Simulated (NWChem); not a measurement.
```csv
,SMILES,formula,geometry optimised at
A,Cl[SiH2]Cl,SiH2Cl2,PBE0/def2-SVP
B,O[Si]Br,"SiHOBr, singlet",PBE0/def2-SVP
C,O[Si]F,"SiHOF, singlet",PBE0/def2-SVP
D,C[Si]Cl,"CH3ClSi, singlet",PBE0/def2-SVP
```

Task: Rank by solvation free energy in water, lowest first, as NWChem gives it at PBE0/def2-SVP with SMD on gas-phase geometries. Flexible species stand in one conformer each, which need not be the lowest.

Result: B (-6.1 kcal/mol), C (-4.4 kcal/mol), D (-1.0 kcal/mol), A (0.5 kcal/mol)
